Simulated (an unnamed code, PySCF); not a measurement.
Species: C3H8S, net charge 0, singlet state. 
Structure (B3LYP-D3(BJ)/def2-TZVP (unnamed code) minimum search):
```xyz
12

C     -2.4057     0.1959    -0.1095
C     -0.9818     0.3628     0.4177
C      0.0462    -0.3022    -0.4884
S      1.7678    -0.2020     0.1171
H     -2.6783    -0.8597    -0.1806
H     -3.1274     0.6822     0.5488
H     -2.5142     0.6342    -1.1043
H     -0.7434     1.4264     0.5089
H     -0.8972    -0.0589     1.4217
H     -0.0003     0.1052    -1.4992
H     -0.1489    -1.3738    -0.5657
H      1.8724     1.1370     0.0777
```
Charge 0, spin multiplicity 1.

Quantity: vertical ionisation energy (to the doublet state of charge +1; each state is the SCF solution reached for its spin), in eV. Cores are frozen in the correlated levels unless marked. UHF or UKS for open shells. No spin-orbit coupling. Non-relativistic. 

```json
[
 {"level": "HF/aug-cc-pV(D+d)Z", "program": "unnamed code", "vertical ionisation energy (eV)": "8.09"},
 {"level": "HF/aug-cc-pV(T+d)Z", "program": "unnamed code", "vertical ionisation energy (eV)": "8.07"},
 {"level": "r2SCAN/def2-TZVPD", "program": "unnamed code", "vertical ionisation energy (eV)": "8.99"},
 {"level": "B3LYP/def2-TZVPD", "program": "unnamed code", "vertical ionisation energy (eV)": "9.12"},
 {"level": "CAM-B3LYP/def2-TZVPD", "program": "unnamed code", "vertical ionisation energy (eV)": "9.18"},
 {"level": "B2PLYP/def2-TZVPD", "program": "unnamed code", "vertical ionisation energy (eV)": "9.10"},
 {"level": "SCS-MP2/aug-cc-pV(D+d)Z", "program": "unnamed code", "vertical ionisation energy (eV)": "9.09"},
 {"level": "CCSD/aug-cc-pV(D+d)Z", "program": "unnamed code", "vertical ionisation energy (eV)": "9.01"},
 {"level": "CCSD(T)/aug-cc-pV(D+d)Z", "program": "unnamed code", "vertical ionisation energy (eV)": "9.05"}
]
```

For comparison, minus the highest occupied orbital energy (PySCF): 7.97 eV at M06-2X/def2-TZVPD, 5.66 eV at SVWN5/def2-TZVPD, 6.12 eV at TPSSh/def2-TZVPD.
